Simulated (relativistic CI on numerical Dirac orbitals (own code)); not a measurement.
**Inner-shell lines of Pr53+**

Method of calculation: Dirac-Coulomb-Breit CI, separate exchange-only KLI orbitals for each configuration, model QED, unscaled Slater integrals (own radial code, finite nucleus).

Configuration list: 1s²2s²2p², 1s2s²2p³, 1s2s²2p²3p, 1s2s2p³3p, 1s²2s2p³, 1s2s2p⁴. Levels of other configurations are missing.

The table holds the strongest lines. The upper levels have an inner-shell vacancy. Auger decay, open to those above the ionisation limit, is not computed, and radiative decays to configurations outside the model are missing too. Absolute energies can be off by a few tenths of a per cent, so close lines can change order. LS names give the leading component, which can be well under half, for lower levels too. Brackets number the levels in order of energy.

```csv
λ (Å),Upper,Lower,A (s⁻¹),gA (s⁻¹)
0.344438,1s2s2p⁴ ⁵P3 [24],1s²2s2p³ ⁵S°2 [8],3.54e+15,2.48e+16
0.344408,1s2s2p⁴ ³D3 [33],1s²2s2p³ ³P°2 [14],4.36e+15,3.05e+16
0.344249,1s2s²2p³ ³D°3 [19],1s²2s²2p² ³P2 [6],4.56e+15,3.19e+16
0.339918,1s2s2p⁴ ⁵P3 [24],1s²2s2p³ ³P°2 [4],2.74e+15,1.92e+16
0.339363,1s2s2p⁴ ³D1 [27],1s²2s2p³ ³D°1 [5],1.21e+16,3.64e+16
0.339314,1s2s2p⁴ ³D3 [33],1s²2s2p³ ³D°3 [9],6.56e+15,4.59e+16
0.339247,1s2s2p⁴ ³P2 [25],1s²2s2p³ ³P°2 [4],1.06e+16,5.29e+16
0.339219,1s2s2p⁴ ⁵P2 [32],1s²2s2p³ ⁵S°2 [8],6.47e+15,3.23e+16
0.339211,1s2s²2p³ ¹P°1 [17],1s²2s²2p² ³P0 [1],8.86e+15,2.66e+16
0.33916,1s2s2p⁴ ¹P1 [37],1s²2s2p³ ¹D°2 [12],1.14e+16,3.41e+16
0.339013,1s2s2p⁴ ³S1 [26],1s²2s2p³ ³P°2 [4],5.99e+15,1.80e+16
0.339002,1s2s²2p³ ³S°1 [20],1s²2s²2p² ³P1 [2],1.11e+16,3.34e+16
0.338914,1s2s²2p³ ¹D°2 [21],1s²2s²2p² ¹D2 [3],1.12e+16,5.62e+16
0.338882,1s2s²2p³ ³P°2 [30],1s²2s²2p² ³P2 [6],7.21e+15,3.60e+16
0.338843,1s2s²2p³ ³P°1 [22],1s²2s²2p² ¹D2 [3],5.84e+15,1.75e+16
0.338788,1s2s2p⁴ ³D2 [35],1s²2s2p³ ³D°3 [9],8.65e+15,4.33e+16
0.338776,1s2s2p⁴ ³S1 [40],1s²2s2p³ ³P°2 [14],1.14e+16,3.41e+16
0.338772,1s2s2p⁴ ¹D2 [39],1s²2s2p³ ¹D°2 [12],5.29e+15,2.65e+16
0.338698,1s2s2p⁴ ³P1 [34],1s²2s2p³ ⁵S°2 [8],9.66e+15,2.90e+16
0.338554,1s2s²2p³ ¹P°1 [31],1s²2s²2p² ³P2 [6],1.12e+16,3.36e+16
```

Run time: the calculation behind this took 0.62 s on one thread (processor not recorded).
